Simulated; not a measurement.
Species: At IV. Configuration: [Hg] 6p2 (the NIST ground configuration). All-electron calculation, scalar-relativistic Kohn-Sham, PBE, spin-polarised, spherical densities, point nucleus; open shells are filled with parallel spins first (spin-orbit coupling, left out, can overturn this in heavy ions). Program: a radial shooting solver on a logarithmic mesh with Libxc functionals.

Unscreened Slater integrals over Kohn-Sham orbitals (eV). They are taken over the spin-up orbitals.

F0(6p,6p): 10.877
F2(6p,6p): 6.0082
F0(6p,6s): 11.819
G1(6p,6s): 7.4800
F0(6p,5d): 13.203
F2(6p,5d): 4.4261
G1(6p,5d): 1.5731
G3(6p,5d): 1.4099
F0(6p,5p): 13.566
F2(6p,5p): 3.5637
G0(6p,5p): 0.62282
G2(6p,5p): 0.85246
F0(6s,6s): 13.212
F0(6s,5d): 15.522
G2(6s,5d): 3.0754
F0(6s,5p): 16.102
G1(6s,5p): 1.3344
F0(5d,5d): 21.956
F2(5d,5d): 11.580
F4(5d,5d): 7.7981
F0(5d,5p): 24.152
F2(5d,5p): 12.408
G1(5d,5p): 15.271
G3(5d,5p): 9.5592
F0(5p,5p): 27.325
F2(5p,5p): 14.762

Derived for the open shells (J is the average intra-shell exchange parameter used in DFT+U). 6p: J = F2/5 = 1.202 eV.

The calculation behind this took 0.44 s of wall time on one thread (processor not recorded).
